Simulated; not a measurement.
A first, cheap relaxation of `Cl/C=C\O[AsH2]`.

```yaml
crystal:
  periodic: [false, false, false]
  atoms:
    - {symbol: Cl, position_ang: [-1.104400, 0.389400, 2.527400]}
    - {symbol: C, position_ang: [-1.638700, 0.234300, 0.837900]}
    - {symbol: C, position_ang: [-0.768900, 0.164100, -0.151400]}
    - {symbol: O, position_ang: [0.699300, 0.249800, 0.138200]}
    - {symbol: As, position_ang: [1.885900, 0.125800, -1.243800]}
    - {symbol: H, position_ang: [-2.689700, 0.191600, 0.602000]}
    - {symbol: H, position_ang: [-1.044200, 0.042800, -1.156500]}
    - {symbol: H, position_ang: [1.692100, -1.387200, -1.404400]}
    - {symbol: H, position_ang: [3.057000, -0.056900, -0.166600]}
basis:
  gaussian: {orbitals: def2-SVP}
hamiltonian: {xc: pbe, dispersion: d4}
relax: {f_tol: 0.03, max_steps: 200}
```

```sh
$ dft run in.yaml --threads 4 --pin off --events-out ev --progress --plain
```

Shortened log:

```
Functional definition: PBE
mean field -77514.77323677 eV, -2848.6153750508 hartree, gradient 2.7e-5 eV, S^2 0.000000; 0 other end points of the search recorded, 0 dependent functions left out
relax step   1: F+E_penalty+E_count = -77514.98681309 eV  Δ(F+E_penalty+E_count) = +0.000e0 eV  max|allowed force component| = 5.123e0 eV/Å  Δτ_max = 0.0000 Å  (30 SCF iters, accepted)
mean field -77515.15361733 eV, -2848.6293537787 hartree, gradient 2.4e-5 eV, S^2 0.000000; 0 other end points of the search recorded, 0 dependent functions left out
relax step   2: F+E_penalty+E_count = -77515.36771743 eV  Δ(F+E_penalty+E_count) = -3.809e-1 eV  max|allowed force component| = 2.642e0 eV/Å  Δτ_max = 0.1200 Å  (30 SCF iters, accepted)
mean field -77515.24072936 eV, -2848.6325550869 hartree, gradient 1.7e-5 eV, S^2 0.000000; 0 other end points of the search recorded, 0 dependent functions left out
relax step   3: F+E_penalty+E_count = -77515.45653771 eV  Δ(F+E_penalty+E_count) = -8.882e-2 eV  max|allowed force component| = 5.409e-1 eV/Å  Δτ_max = 0.1249 Å  (31 SCF iters, accepted)
mean field -77515.25001052 eV, -2848.6328961631 hartree, gradient 1.5e-5 eV, S^2 0.000000; 0 other end points of the search recorded, 0 dependent functions left out
relax step   4: F+E_penalty+E_count = -77515.46426741 eV  Δ(F+E_penalty+E_count) = -7.730e-3 eV  max|allowed force component| = 6.132e-1 eV/Å  Δτ_max = 0.1758 Å  (39 SCF iters, accepted)
mean field -77515.28380143 eV, -2848.6341379559 hartree, gradient 8.4e-6 eV, S^2 0.000000; 0 other end points of the search recorded, 0 dependent functions left out
relax step   5: F+E_penalty+E_count = -77515.49809033 eV  Δ(F+E_penalty+E_count) = -3.382e-2 eV  max|allowed force component| = 1.223e-1 eV/Å  Δτ_max = 0.0946 Å  (31 SCF iters, accepted)
mean field -77515.28826085 eV, -2848.6343018368 hartree, gradient 1.6e-5 eV, S^2 0.000000; 0 other end points of the search recorded, 0 dependent functions left out
relax step   6: F+E_penalty+E_count = -77515.50191959 eV  Δ(F+E_penalty+E_count) = -3.829e-3 eV  max|allowed force component| = 8.609e-2 eV/Å  Δτ_max = 0.0422 Å  (32 SCF iters, accepted)
mean field -77515.29569933 eV, -2848.6345751959 hartree, gradient 2.4e-5 eV, S^2 0.000000; 0 other end points of the search recorded, 0 dependent functions left out
relax step   7: F+E_penalty+E_count = -77515.50924337 eV  Δ(F+E_penalty+E_count) = -7.324e-3 eV  max|allowed force component| = 8.539e-2 eV/Å  Δτ_max = 0.1330 Å  (30 SCF iters, accepted)
mean field -77515.28718656 eV, -2848.6342623575 hartree, gradient 1.6e-5 eV, S^2 0.000000; 0 other end points of the search recorded, 0 dependent functions left out
relax step   8: F+E_penalty+E_count = -77515.49984157 eV  Δ(F+E_penalty+E_count) = +9.402e-3 eV  max|allowed force component| = 3.908e-1 eV/Å  Δτ_max = 0.1970 Å  (37 SCF iters, rejected (line search))
mean field -77515.30091711 eV, -2848.6347669456 hartree, gradient 1.8e-5 eV, S^2 0.000000; 0 other end points of the search recorded, 0 dependent functions left out
relax step   9: F+E_penalty+E_count = -77515.51420666 eV  Δ(F+E_penalty+E_count) = -4.963e-3 eV  max|allowed force component| = 3.701e-2 eV/Å  Δτ_max = 0.0984 Å  (30 SCF iters, accepted)
mean field -77515.30353730 eV, -2848.6348632358 hartree, gradient 1.9e-5 eV, S^2 0.000000; 0 other end points of the search recorded, 0 dependent functions left out
relax step  10: F+E_penalty+E_count = -77515.51652612 eV  Δ(F+E_penalty+E_count) = -2.319e-3 eV  max|allowed force component| = 1.030e-1 eV/Å  Δτ_max = 0.0960 Å  (30 SCF iters, accepted)
mean field -77515.30455850 eV, -2848.6349007644 hartree, gradient 1.9e-5 eV, S^2 0.000000; 0 other end points of the search recorded, 0 dependent functions left out
relax step  11: F+E_penalty+E_count = -77515.51744828 eV  Δ(F+E_penalty+E_count) = -9.222e-4 eV  max|allowed force component| = 1.039e-1 eV/Å  Δτ_max = 0.0407 Å  (31 SCF iters, accepted)
mean field -77515.30614596 eV, -2848.6349591026 hartree, gradient 1.7e-5 eV, S^2 0.000000; 0 other end points of the search recorded, 0 dependent functions left out
relax step  12: F+E_penalty+E_count = -77515.51893960 eV  Δ(F+E_penalty+E_count) = -1.491e-3 eV  max|allowed force component| = 8.552e-2 eV/Å  Δτ_max = 0.0592 Å  (31 SCF iters, accepted)
mean field -77515.30696421 eV, -2848.6349891724 hartree, gradient 1.7e-5 eV, S^2 0.000000; 0 other end points of the search recorded, 0 dependent functions left out
relax step  13: F+E_penalty+E_count = -77515.51975233 eV  Δ(F+E_penalty+E_count) = -8.127e-4 eV  max|allowed force component| = 6.717e-2 eV/Å  Δτ_max = 0.0550 Å  (30 SCF iters, accepted)
mean field -77515.30710947 eV, -2848.6349945106 hartree, gradient 1.7e-5 eV, S^2 0.000000; 0 other end points of the search recorded, 0 dependent functions left out
relax step  14: F+E_penalty+E_count = -77515.51995411 eV  Δ(F+E_penalty+E_count) = -2.018e-4 eV  max|allowed force component| = 8.147e-2 eV/Å  Δτ_max = 0.0619 Å  (31 SCF iters, accepted)
mean field -77515.30743964 eV, -2848.6350066443 hartree, gradient 1.7e-5 eV, S^2 0.000000; 0 other end points of the search recorded, 0 dependent functions left out
relax step  15: F+E_penalty+E_count = -77515.52030240 eV  Δ(F+E_penalty+E_count) = -3.483e-4 eV  max|allowed force component| = 4.632e-2 eV/Å  Δτ_max = 0.0082 Å  (34 SCF iters, accepted)
mean field -77515.30751392 eV, -2848.6350093740 hartree, gradient 1.7e-5 eV, S^2 0.000000; 0 other end points of the search recorded, 0 dependent functions left out
relax step  16: F+E_penalty+E_count = -77515.52035573 eV  Δ(F+E_penalty+E_count) = -5.334e-5 eV  max|allowed force component| = 4.979e-2 eV/Å  Δτ_max = 0.0072 Å  (34 SCF iters, accepted)
mean field -77515.30763273 eV, -2848.6350137402 hartree, gradient 1.7e-5 eV, S^2 0.000000; 0 other end points of the search recorded, 0 dependent functions left out
relax step  17: F+E_penalty+E_count = -77515.52048854 eV  Δ(F+E_penalty+E_count) = -1.328e-4 eV  max|allowed force component| = 9.051e-3 eV/Å  Δτ_max = 0.0054 Å  (35 SCF iters, accepted)
mean field -77515.30763273 eV, -2848.6350137402 hartree, gradient 1.7e-5 eV, S^2 0.000000; 1 other end points of the search recorded, 0 dependent functions left out
Total energy: -77515.52052049 eV, -2848.6428372212 hartree
Atom 0 at    -1.275298    -0.004205     2.534111 Å, force    -0.001687     0.000623    -0.001194 eV/Å
Atom 1 at    -1.641072     0.273780     0.861834 Å, force     0.009051    -0.001646    -0.000066 eV/Å
Atom 2 at    -0.703325     0.245612    -0.109111 Å, force     0.001884     0.001016    -0.004040 eV/Å
Atom 3 at     0.610964     0.017259     0.136466 Å, force    -0.003273    -0.001196    -0.000860 eV/Å
Atom 4 at     1.711841    -0.212686    -1.336128 Å, force    -0.004548     0.000825     0.005332 eV/Å
Atom 5 at    -2.693120     0.488211     0.631195 Å, force    -0.000199    -0.000131     0.000639 eV/Å
Atom 6 at    -1.016443     0.433226    -1.154753 Å, force    -0.001325     0.000328     0.000439 eV/Å
Atom 7 at     2.151498    -1.651576    -0.971027 Å, force     0.000504     0.000277     0.000072 eV/Å
Atom 8 at     2.943354     0.364080    -0.609787 Å, force    -0.000408    -0.000096    -0.000322 eV/Å
Dipole moment:     0.230350    -0.020447    -0.580446 e Å
```

It took 24 s on 4 threads of a server CPU on a shared host, with 0.16 GiB of host memory at the peak.
